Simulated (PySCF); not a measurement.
# Removing the step error of a finite difference

System: thioethanol (C$_{2}$H$_{6}$S), singlet, geometry from GFN2-xTB, atoms displaced at random by about 0.03 Å a coordinate. Level: R2SCAN/STO-3G, gradient (PySCF). Sums are taken with unrounded values, so a last digit can differ.

Central differences of the energy along x of atom 9 gave a gradient component of -0.012363 Eh/bohr at step 0.05 and -0.011742 Eh/bohr at step 0.2 (atomic units).

Problem. Extrapolate to zero step.

Solution. The leading error of a symmetric difference goes as h², so A(h) = A0 + c h². Then c = (-0.011742 - (-0.012363))/(0.2² - 0.05²) = 0.0166 (atomic units) and A0 = -0.012363 - c × 0.05² = -0.012405 Eh/bohr. The analytic value from the same program and level (with grid response) is -0.012406 Eh/bohr: the smaller step missed it by 0.000042, the extrapolation by 0.000001.
